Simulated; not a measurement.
The numbers below are computed, except where a source is named.
Neutral curium inside a hard spherical wall (all orbitals vanish at R), configuration held at [Rn] 5f7 6d1 7s2 and not refilled when levels cross. Code: a radial shooting solver on a logarithmic mesh with Libxc functionals. Model: scalar-relativistic Kohn-Sham, LDA (Slater exchange, VWN5 correlation), spin-polarised, spherical densities, finite nucleus; open shells are filled with parallel spins first (spin-orbit coupling, left out, can overturn this in heavy ions); Fermi nuclear charge, rms radius 5.8153 fm. Eigenvalues in eV for spin up, with the zero of energy where the potential of the charges vanishes at infinity; a dash marks a level that is unbound or too diffuse for the functional's potential to be trusted. A positive occupied level is held by the wall or, in an anion where self-interaction has pushed it up, behind a barrier. The pressure on the wall is -dE/dV.

| R (bohr) | E (hartree) | kinetic (hartree) | e(6p) | e(5f) | e(7s) | e(6d) | e(7p, empty) | e(7d, empty) | pressure (GPa) |
|---|---|---|---|---|---|---|---|---|---|
| free | -31184.3666 | 37302.102 | -27.107 | -8.226 | -4.956 | -2.612 | -1.281 | - | 0 |
| 15 | -31184.3666 | 37302.102 | -27.106 | -8.224 | -4.955 | -2.611 | -1.269 | 1.173 | 0.000100 |
| 10 | -31184.3649 | 37302.119 | -26.989 | -8.106 | -4.865 | -2.507 | -0.983 | 3.015 | 0.0414 |
| 8 | -31184.3533 | 37302.207 | -26.556 | -7.665 | -4.491 | -2.111 | -0.146 | 5.697 | 0.497 |
| 7 | -31184.3297 | 37302.352 | -25.995 | -7.088 | -3.924 | -1.572 | 0.972 | 8.488 | 1.79 |
| 5 | -31184.0676 | 37303.602 | -23.074 | -3.966 | 0.446 | 1.752 | 8.613 | 23.188 | 31.0 |
| 3.5 | -31182.4074 | 37310.825 | -14.886 | 5.307 | 19.910 | 13.313 | 37.753 | 66.200 | 547 |
| 2.5 | -31173.8622 | 37344.687 | 11.296 | 31.219 | 90.627 | 51.257 | 127.90 | 178.64 | 7570 |
| 2 | -31154.5115 | 37413.784 | 59.133 | 68.237 | 211.58 | 117.34 | 269.93 | 341.83 | 39700 |

Run times: 9 timed runs behind this needed 0.33 to 0.39 s of wall time each (median 0.35 s), on one thread (processor not recorded).
